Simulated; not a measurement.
The numbers below are computed, except where a source is named.
Species: Ac2+. Configuration: [Rn] 7s1.

Code: a radial shooting solver on a logarithmic mesh with Libxc functionals. Model: Dirac Kohn-Sham, LDA (Slater exchange, Perdew-Wang correlation), spin-unpolarised, spherical densities, finite nucleus; Fermi nuclear charge, rms radius 5.6697 fm.

Energy parts (Ry):
| part | energy |
|---|---|
| total | -51519.3875 |
| kinetic | 61951.0723 |
| electron-nucleus | -131877.6686 |
| Hartree | 19280.6212 |
| exchange-correlation | -873.4124 |

Orbitals (lengths in bohr, moments of r in powers of bohr; r(90%) holds 90 % of the orbital's charge):
| orbital | occ. | eigenvalue (Ry) | <1/r> | r(90%) | <r^4> | small-component weight |
|---|---|---|---|---|---|---|
| 1s1/2 | 2 | -7841.686 | 115.5 | 0.0265 | 2.342e-07 | 1.18e-01 |
| 2s1/2 | 2 | -1447.223 | 29.01 | 0.0939 | 0.00003230 | 2.76e-02 |
| 2p1/2 | 2 | -1395.596 | 28.99 | 0.0815 | 0.00001861 | 2.77e-02 |
| 2p3/2 | 4 | -1157.013 | 21.93 | 0.0945 | 0.00003337 | 2.38e-02 |
| 3s1/2 | 2 | -361.5851 | 10.59 | 0.228 | 0.001153 | 9.41e-03 |
| 3p1/2 | 2 | -337.8129 | 10.51 | 0.220 | 0.0009816 | 9.38e-03 |
| 3p3/2 | 4 | -283.3476 | 8.645 | 0.245 | 0.001504 | 8.21e-03 |
| 3d3/2 | 4 | -244.6423 | 8.551 | 0.219 | 0.0009608 | 8.10e-03 |
| 3d5/2 | 6 | -233.3941 | 8.162 | 0.226 | 0.001088 | 7.80e-03 |
| 4s1/2 | 2 | -90.53462 | 4.533 | 0.484 | 0.02392 | 3.37e-03 |
| 4p1/2 | 2 | -79.88897 | 4.428 | 0.488 | 0.02454 | 3.27e-03 |
| 4p3/2 | 4 | -65.91756 | 3.782 | 0.539 | 0.03643 | 2.82e-03 |
| 4d3/2 | 4 | -48.66365 | 3.600 | 0.551 | 0.03918 | 2.61e-03 |
| 4d5/2 | 6 | -46.07224 | 3.463 | 0.566 | 0.04380 | 2.50e-03 |
| 4f5/2 | 6 | -23.43729 | 3.180 | 0.587 | 0.05060 | 2.16e-03 |
| 4f7/2 | 8 | -22.78449 | 3.129 | 0.595 | 0.05348 | 2.11e-03 |
| 5s1/2 | 2 | -20.25313 | 1.985 | 1.01 | 0.4601 | 1.04e-03 |
| 5p1/2 | 2 | -16.22653 | 1.873 | 1.07 | 0.5660 | 9.51e-04 |
| 5p3/2 | 4 | -13.06995 | 1.635 | 1.18 | 0.8536 | 8.00e-04 |
| 5d3/2 | 4 | -7.17765 | 1.404 | 1.38 | 1.577 | 6.13e-04 |
| 5d5/2 | 6 | -6.72121 | 1.354 | 1.43 | 1.789 | 5.80e-04 |
| 6s1/2 | 2 | -4.00882 | 0.8302 | 2.26 | 11.52 | 2.46e-04 |
| 6p1/2 | 2 | -2.87823 | 0.7329 | 2.57 | 18.88 | 1.95e-04 |
| 6p3/2 | 4 | -2.36388 | 0.6405 | 2.89 | 30.21 | 1.56e-04 |
| 7s1/2 | 1 | -1.09728 | 0.3451 | 5.19 | 316.5 | 5.09e-05 |
| 6d3/2 | 0 | -1.09203 | 0.4437 | 4.22 | 134.0 | 7.57e-05 |
| 6d5/2 | 0 | -1.04954 | 0.4281 | 4.36 | 152.0 | 7.09e-05 |
| 7p1/2 | 0 | -0.83024 | 0.2960 | 6.05 | 581.3 | 3.88e-05 |
| 7p3/2 | 0 | -0.74059 | 0.2700 | 6.60 | 825.8 | 3.37e-05 |

The highest occupied level is 7s1/2 at -14.929 eV. The density falls to 0.001 e/bohr^3 at r = 4.53 bohr. Summed over all electrons, <r^2> = 67.67 bohr^2, which gives a Langevin (diamagnetic) susceptibility term of -53.6 x 10^-6 cm^3/mol.

The run behind this took 0.25 s (wall time) on one thread (processor not recorded).
